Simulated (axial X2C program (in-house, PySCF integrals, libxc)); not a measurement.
# FlH: properties at the nuclei

Computed with an axial X2C code built on PySCF integrals: two-component X2C with atomic mean-field Coulomb and Gaunt terms, Gaussian nuclei, basis Fl dyall-cv3z, H dyall-v3z with contracted cores.

R = 2.082 Å (near the PBE0 minimum at charge 0 of the determinant lowest at the starting distance; the state shown can have its own minimum elsewhere).

Determinant lowest in the PBE0 search, Ω = 1/2 (⟨Sz⟩ = -0.01, ⟨Lz⟩ = 0.51 at PBE0), spin on the atoms Fl -0.32, H 0.31:

| level | Eeff magnitude (GV/cm) | Ws magnitude Fl (kHz) | A∥/gI Fl (MHz) | qzz Fl (a.u.) | A∥/gI H (MHz) | qzz H (a.u.) | μ (D) |
| --- | --- | --- | --- | --- | --- | --- | --- |
| PBE0 | 585 | 3040 | 27400 | -6.51 | 150 | 0.02 | -1.34 |
| HF | 518 | 2690 | 24600 | -2.97 | 209 | 0.03 | -0.74 |
| PBE50 | 610 | 3170 | 27700 | -5.97 | 166 | 0.02 | -1.17 |
| PBE | 542 | 2810 | 26700 | -6.87 | 131 | 0.02 | -1.49 |
| BP86 | 545 | 2830 | 27300 | -6.87 | 128 | 0.03 | -1.53 |

Eeff is the effective electric field on the electron electric dipole moment in this Ω state and Ws the scalar–pseudoscalar constant of the nucleus named (defined with the proton number Z and per Ω); A∥ (defined per Ω) follows by multiplying with gI = μI/(I μN); qzz is the electric field gradient, eQq0 = 234.96 MHz × Q/barn × qzz; μ is positive if the H end (last atom) is positive. The operators were transformed with the bare-nucleus X2C matrices; with these basis sets, hyperfine constants and field gradients can be off by tens of per cent, and where levels differ in sign neither size nor sign is settled.

(1) With gI(1H) = 5.5857 (g factors from the IAEA table of nuclear moments by Stone), turn the PBE0 values of the first state into constants in MHz.

Each state is one determinant with collinear spin. Unrestricted Hartree–Fock can overshoot spin polarisation at the nuclei. In the state Ω = 1/2 the atomic spins oppose each other (-0.32, 0.31): a broken-symmetry determinant whose values are not spin-projected. The search compared states at one distance, so a state with another bond length can lie lower. Where a field gradient or hyperfine factor spreads by more than a factor of two over the levels, a constant derived from it is not to be relied on.

Results:

(1) A∥(1H) = 150 × 5.5857 = 838 MHz.

Time and hardware: a run of the calculation behind this (2 atoms in its input) took 4 s of wall time on one thread of Intel Xeon at 2.3 GHz. The host was shared with other jobs, which can slow a run.
